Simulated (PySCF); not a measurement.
Cl3Sc, charge +2, triplet, geometry from GFN2-xTB of the parent state (such geometries of metal compounds can be far from the true shape) (the multiplicity is a formal guess).

Input for PySCF:
```python
from pyscf import gto, scf, dft

mol = gto.M(
    atom='''
Sc    0.18303040    0.53236752    0.34066617
Cl    1.92153219   -0.53895126   -0.71348415
Cl   -0.81554359   -1.09276061    1.62252178
Cl   -1.33208497    0.97408141   -1.32986055
''',
    basis='6-31g',
    charge=2,
    spin=2,
    verbose=4,
)

mf = dft.ROKS(mol)
mf.xc = 'pbe0'
mf.kernel()
```

What does this run give for the nuclear repulsion energy?


```
Quantity                        Value
------------------------  -----------
nuclear repulsion energy  372.6307 Eh
```

This energy follows from the nuclear charges and positions alone, so it doesn't depend on the state on which the SCF converges.
